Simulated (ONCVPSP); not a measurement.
## Building the ONCV potential for Fr (PBE, scalar-relativistic).

The input file (ONCVPSP 4.0.1):

```
# ATOM AND REFERENCE CONFIGURATION
# atsym  z   nc   nv     iexc    psfile
  Fr 87.00   14    2        4      upf
#
#   n    l    f
    1    0    2.00
    2    0    2.00
    2    1    6.00
    3    0    2.00
    3    1    6.00
    3    2   10.00
    4    0    2.00
    4    1    6.00
    4    2   10.00
    4    3   14.00
    5    0    2.00
    5    1    6.00
    5    2   10.00
    6    0    2.00
    6    1    6.00
    7    0    1.00
#
# PSEUDOPOTENTIAL AND OPTIMIZATION
# lmax
    3
#
#   l,   rc,      ep,       ncon, nbas, qcut
    0    4.00    0.00    3    8    1.40
    1    3.25    0.00    3    6    4.80
    2    3.85    0.26    4    6    2.70
    3    3.10    0.33    4    8    3.60
#
# LOCAL POTENTIAL
# lloc, lpopt,  rc(5),   dvloc0
    4    1    2.40    6.00
#
# VANDERBILT-KLEINMAN-BYLANDER PROJECTORs
# l, nproj, debl
    0    2    0.40
    1    2    1.00
    2    3    1.80
    3    1    0.80
#
# MODEL CORE CHARGE
# icmod, fcfact, rcfact
    0    0.00    0.00
#
# LOG DERIVATIVE ANALYSIS
# epsh1, epsh2, depsh
   -2.00    5.00    0.02
#
# OUTPUT GRID
# rlmax, drl
    6.00    0.01
#
# TEST CONFIGURATIONS
# ncnf
    4
# nvcnf
#   n    l    f
    2
    6    1    6.00
    7    0    0.00
#
    2
    6    1    6.00
    7    0    0.50
#
    3
    6    1    6.00
    7    0    0.00
    7    1    1.00
#
    2
    6    1    5.00
    7    0    1.00
#
```

Command:

```bash
oncvpsp.x < Fr.dat > Fr.out
```

Resulting log (shortened: citation, most of the input echo, consistency checks and plot data are left out):

```
ONCVPSP  (Optimized Norm-Conservinng Vanderbilt PSeudopotential)
scalar-relativistic version 4.0.1

#   n    l    f        energy (Ha)
    1    0    2.00    -3.7271287E+03
    2    0    2.00    -6.8182246E+02
    2    1    6.00    -5.7606115E+02
    3    0    2.00    -1.6818515E+02
    3    1    6.00    -1.3839293E+02
    3    2   10.00    -1.1038571E+02
    4    0    2.00    -4.0691539E+01
    4    1    6.00    -3.0945180E+01
    4    2   10.00    -2.0409460E+01
    4    3   14.00    -8.9731875E+00
    5    0    2.00    -8.1504675E+00
    5    1    6.00    -5.2751474E+00
    5    2   10.00    -2.1175010E+00
    6    0    2.00    -1.0457281E+00
    6    1    6.00    -4.4863360E-01
    7    0    1.00    -7.9727382E-02

Reference configufation results
  iterations    25
  all-electron total energy (Ha)   -2.42585996D+04

Begin loop to  construct optimized pseudo wave functions
and semi-local pseudopoentials for all angular momenta

   Wellstate for l =  0  n =  8
     eigenvalue =   0.3203
     asymptotic potential =   0.8203
     half-point radius =  7.8358

Calculating optimized projector #   1

 for l=   0

    Fraction of norm inside rc  0.226827
    Optimizing pswf for qcut=   1.40 a_B^-1,  ecut=   0.98 Ha
    Residual kinetic energy error=  6.03D-04 Ha

    Energy error per electron        Cutoff
         Ha          eV             Ha
         0.01000     0.27211        0.28
         0.00100     0.02721        0.87
         0.00010     0.00272        3.55
         0.00001     0.00027       11.45

Calculating optimized projector #   2

 for l=   0

    Fraction of norm inside rc  0.303491
    Optimizing pswf for qcut=   1.40 a_B^-1,  ecut=   0.98 Ha
    Residual kinetic energy error=  1.72D-02 Ha

    Energy error per electron        Cutoff
         Ha          eV             Ha
         0.01000     0.27211        1.02
         0.00100     0.02721        2.55
         0.00010     0.00272       11.70
         0.00001     0.00027       24.00

   Wellstate for l =  1  n =  8
     eigenvalue =   0.5514
     asymptotic potential =   1.0514
     half-point radius =  7.4920

Calculating optimized projector #   1

 for l=   1

    Fraction of norm inside rc  0.891623
    Optimizing pswf for qcut=   4.80 a_B^-1,  ecut=  11.51 Ha
    Residual kinetic energy error=  2.38D-08 Ha

    Energy error per electron        Cutoff
         Ha          eV             Ha
         0.01000     0.27211        2.29
         0.00100     0.02721        4.71
         0.00010     0.00272        7.13
         0.00001     0.00027        8.60

Calculating optimized projector #   2

 for l=   1

    Fraction of norm inside rc  0.150264
    Optimizing pswf for qcut=   4.80 a_B^-1,  ecut=  11.51 Ha
    Residual kinetic energy error=  5.13D-08 Ha

    Energy error per electron        Cutoff
         Ha          eV             Ha
         0.01000     0.27211        2.34
         0.00100     0.02721        5.14
         0.00010     0.00272        7.67
         0.00001     0.00027        9.07

WARNING wellstate: moderately localized bound state found for n= 6 l=  2
WARNING scattering state with energy  0.05000000
WARNING will be used for the first projector

   Wellstate for l =  2  n =  6
     eigenvalue =   0.0500
     asymptotic potential =   0.5500
     half-point radius =  6.3008

   Wellstate for l =  2  n =  9
     eigenvalue =   1.8500
     asymptotic potential =   2.3500
     half-point radius =  6.5384

   Wellstate for l =  2  n = 11
     eigenvalue =   3.6500
     asymptotic potential =   4.1500
     half-point radius =  6.6952

Calculating optimized projector #   1

 for l=   2

    Fraction of norm inside rc  0.611333
    Optimizing pswf for qcut=   2.70 a_B^-1,  ecut=   3.65 Ha
    Residual kinetic energy error=  6.81D-05 Ha

    Energy error per electron        Cutoff
         Ha          eV             Ha
         0.01000     0.27211        1.93
         0.00100     0.02721        2.77
         0.00010     0.00272        3.78
         0.00001     0.00027        6.19

Calculating optimized projector #   2

 for l=   2

    Fraction of norm inside rc  0.257267
    Optimizing pswf for qcut=   2.70 a_B^-1,  ecut=   3.65 Ha
    Residual kinetic energy error=  2.10D-03 Ha

    Energy error per electron        Cutoff
         Ha          eV             Ha
         0.01000     0.27211        3.43
         0.00100     0.02721        4.00
         0.00010     0.00272        6.45
         0.00001     0.00027       10.70

Calculating optimized projector #   3

 for l=   2

    Fraction of norm inside rc  0.179960
    Optimizing pswf for qcut=   2.70 a_B^-1,  ecut=   3.65 Ha
    Residual kinetic energy error=  7.48D-01 Ha

    Energy error per electron        Cutoff
         Ha          eV             Ha
         0.01000     0.27211        5.86
         0.00100     0.02721        7.22
         0.00010     0.00272       13.64
         0.00001     0.00027       16.06

   Wellstate for l =  3  n =  6
     eigenvalue =   0.3300
     asymptotic potential =   0.8300
     half-point radius = 10.1685

Calculating optimized projector #   1

 for l=   3

    Fraction of norm inside rc  0.440626
    Optimizing pswf for qcut=   3.61 a_B^-1,  ecut=   6.50 Ha
    Residual kinetic energy error=  8.18D-03 Ha

    Energy error per electron        Cutoff
         Ha          eV             Ha
         0.01000     0.27211        6.49
         0.00100     0.02721       22.53
         0.00010     0.00272       28.74
         0.00001     0.00027       38.20

Construct Vanderbilt / Kleinmman-Bylander projectors

B matrix Hermiticity error, ll=   0
   1   2    1.0589E-05

  Orthonormal projector coefficients  1.2747E+00  1.9958E-01

B matrix Hermiticity error, ll=   1
   1   2   -6.0820E-05

  Orthonormal projector coefficients -1.4388E+00  2.6354E-01

B matrix Hermiticity error, ll=   2
   1   2    4.9491E-05
   1   3    1.0606E-04
   2   3   -8.7812E-05

  Orthonormal projector coefficients -1.1304E+00  8.6840E-01  2.0598E-01

Pseudoatom total energy  -10.724916

Diagnostic tests using Vanderbilt-Kleinman-Bylander pseudopotentials
  1 or more projectors used as specified by nproj input data

   l    rcore       rmatch      e in        delta e   norm test  slope test

   0   4.0022977   4.1238161  -0.0797274   0.0000091   1.0000496   0.9994468
   0   4.0022977   4.1238161   0.3202726   0.0000695   1.0000951   1.0000951

   1   3.2657132   3.3648674  -0.4486336  -0.0000004   1.0000603   1.0000613
   1   3.2657132   3.3648674   0.5513664   0.0000107   1.0000840   1.0000840

   2   3.8611930   3.9784272   0.0500000   0.0000002   1.0000087   1.0000087
   2   3.8611930   3.9784272   1.8500000   0.0000030   1.0001093   1.0001093
   2   3.8611930   3.9784272   3.6500000   0.0000463   1.0001157   1.0001157

   3   3.1131081   3.2076288   0.3300000   0.0000005   1.0000023   1.0000023

 Testing for bound ghosts
   n   l    E NL Schr. Eq   E Basis Diag.   E Cutoff

   1   0       -0.079718       -0.077719     16.23

   2   1       -0.448634       -0.448627     14.62

   3   2       -0.008094        0.000802     17.28

 Testing for highly-localized positive-energy ghosts
       l    <radius>/rc     E Basis Diag.   E Cutoff

Test configuration 0

   n   l     f        eae           eps        diff
   1   0  2.0000-3727.12866020
   2   0  2.0000 -681.82246251
   2   1  6.0000 -576.06114820
   3   0  2.0000 -168.18515106
   3   1  6.0000 -138.39292918
   3   2 10.0000 -110.38571366
   4   0  2.0000  -40.69153879
   4   1  6.0000  -30.94518012
   4   2 10.0000  -20.40946043
   4   3 14.0000   -8.97318746
   5   0  2.0000   -8.15046751
   5   1  6.0000   -5.27514736
   5   2 10.0000   -2.11750101
   6   0  2.0000   -1.04572810
   6   1  6.0000   -0.44863360   -0.44863405   -4.45D-07
   7   0  1.0000   -0.07972738   -0.07971833    9.05D-06

    Total energies and differences
      AE_ref= -2.42585996D+04  AE_tst= -2.42585996D+04  dif=  0.00D+00
      PS_ref= -1.07249158D+01  PS_tst= -1.07249158D+01  dif= -9.24D-14
      PSP excitation error=  9.24D-14

Test configuration 1

   n   l     f        eae           eps        diff
   1   0  2.0000-3727.32409134
   2   0  2.0000 -682.01783622
   2   1  6.0000 -576.25650501
   3   0  2.0000 -168.38054762
   3   1  6.0000 -138.58832229
   3   2 10.0000 -110.58110836
   4   0  2.0000  -40.88690573
   4   1  6.0000  -31.14053488
   4   2 10.0000  -20.60480503
   4   3 14.0000   -9.16852902
   5   0  2.0000   -8.34564629
   5   1  6.0000   -5.47022407
   5   2 10.0000   -2.31235274
   6   0  2.0000   -1.23991364
   6   1  6.0000   -0.63997185   -0.63826009    1.71D-03

    Total energies and differences
      AE_ref= -2.42585996D+04  AE_tst= -2.42584513D+04  dif=  1.48D-01
      PS_ref= -1.07249158D+01  PS_tst= -1.05768563D+01  dif=  1.48D-01
      PSP excitation error=  2.30D-04

Test configuration 2

   n   l     f        eae           eps        diff
   1   0  2.0000-3727.22023978
   2   0  2.0000 -681.91402233
   2   1  6.0000 -576.15270152
   3   0  2.0000 -168.27672063
   3   1  6.0000 -138.48449747
   3   2 10.0000 -110.47728251
   4   0  2.0000  -40.78309841
   4   1  6.0000  -31.03673531
   4   2 10.0000  -20.50101194
   4   3 14.0000   -9.06473795
   5   0  2.0000   -8.24195977
   5   1  6.0000   -5.36660207
   5   2 10.0000   -2.20887286
   6   0  2.0000   -1.13689705
   6   1  6.0000   -0.53878084   -0.53814183    6.39D-04
   7   0  0.5000   -0.14720391   -0.14697967    2.24D-04

    Total energies and differences
      AE_ref= -2.42585996D+04  AE_tst= -2.42585432D+04  dif=  5.64D-02
      PS_ref= -1.07249158D+01  PS_tst= -1.06685959D+01  dif=  5.63D-02
      PSP excitation error=  4.48D-05

Test configuration 3

   n   l     f        eae           eps        diff
   1   0  2.0000-3727.18342859
   2   0  2.0000 -681.87724762
   2   1  6.0000 -576.11591103
   3   0  2.0000 -168.24000207
   3   1  6.0000 -138.44777689
   3   2 10.0000 -110.44056201
   4   0  2.0000  -40.74639883
   4   1  6.0000  -31.00003314
   4   2 10.0000  -20.46430839
   4   3 14.0000   -9.02803675
   5   0  2.0000   -8.20525668
   5   1  6.0000   -5.32986885
   5   2 10.0000   -2.17209042
   6   0  2.0000   -1.10025490
   6   1  6.0000   -0.50129179   -0.49978058    1.51D-03
   7   1  1.0000   -0.04676825   -0.04672829    4.00D-05

    Total energies and differences
      AE_ref= -2.42585996D+04  AE_tst= -2.42585406D+04  dif=  5.90D-02
      PS_ref= -1.07249158D+01  PS_tst= -1.06659642D+01  dif=  5.90D-02
      PSP excitation error=  9.19D-05

Test configuration 4

   n   l     f        eae           eps        diff
   1   0  2.0000-3727.49041775
   2   0  2.0000 -682.18252197
   2   1  6.0000 -576.42135094
   3   0  2.0000 -168.54429080
   3   1  6.0000 -138.75207274
   3   2 10.0000 -110.74485812
   4   0  2.0000  -41.04993764
   4   1  6.0000  -31.30348737
   4   2 10.0000  -20.76766725
   4   3 14.0000   -9.33129964
   5   0  2.0000   -8.50651847
   5   1  6.0000   -5.63060995
   5   2 10.0000   -2.47087189
   6   0  2.0000   -1.37704503
   6   1  5.0000   -0.75579849   -0.75979623   -4.00D-03
   7   0  1.0000   -0.27425535   -0.27241961    1.84D-03

    Total energies and differences
      AE_ref= -2.42585996D+04  AE_tst= -2.42580015D+04  dif=  5.98D-01
      PS_ref= -1.07249158D+01  PS_tst= -1.01243766D+01  dif=  6.01D-01
      PSP excitation error= -2.39D-03
```

The run took about 4.7 s on one core of a shared server CPU.
